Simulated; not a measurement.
All-electron atom: K IV in [Ne] 3p6 (not the ground configuration). Method: non-relativistic Kohn-Sham, SCAN, spin-polarised, spherical densities, point nucleus; meta-GGA in the generalised Kohn-Sham scheme; computed with a radial shooting solver on a logarithmic mesh with Libxc functionals.

Normalised radial functions P(r) = r R(r), r in bohr:

r	2s	2p
0.008573	0.3373	0.0146
0.01081	0.4069	0.0228
0.01374	0.4878	0.0358
0.01733	0.5718	0.0551
0.02186	0.6565	0.0840
0.02779	0.7352	0.1285
0.03505	0.7888	0.1912
0.0442	0.8012	0.2798
0.05618	0.7457	0.4059
0.07085	0.6004	0.5664
0.08936	0.3452	0.7657
0.1136	-0.0406	1.0065
0.1433	-0.5040	1.2496
0.1821	-1.0104	1.4733
0.2297	-1.4271	1.6126
0.2896	-1.6599	1.6250
0.3682	-1.6339	1.4746
0.4643	-1.3602	1.1874
0.5856	-0.9437	0.8262
0.7444	-0.5176	0.4703
0.9388	-0.2278	0.2215
1.184	-0.0752	0.0809
1.505	-0.0167	0.0207
1.898	-0.0025	0.0038
2.413	-0.0002	0.0004
3.043	0.0000	0.0000
3.838	0.0000	0.0000

2s: eigenvalue -401.32 eV, 1 radial node at r = 0.111 bohr, <r> = 0.388 bohr, 90 % of the charge inside 0.604 bohr. 2p: eigenvalue -328.62 eV, 0 radial nodes, <r> = 0.350 bohr, 90 % of the charge inside 0.577 bohr.

The calculation behind this took 0.09 s of wall time on one thread of Intel Xeon Platinum 8375C. The host was shared with other jobs.
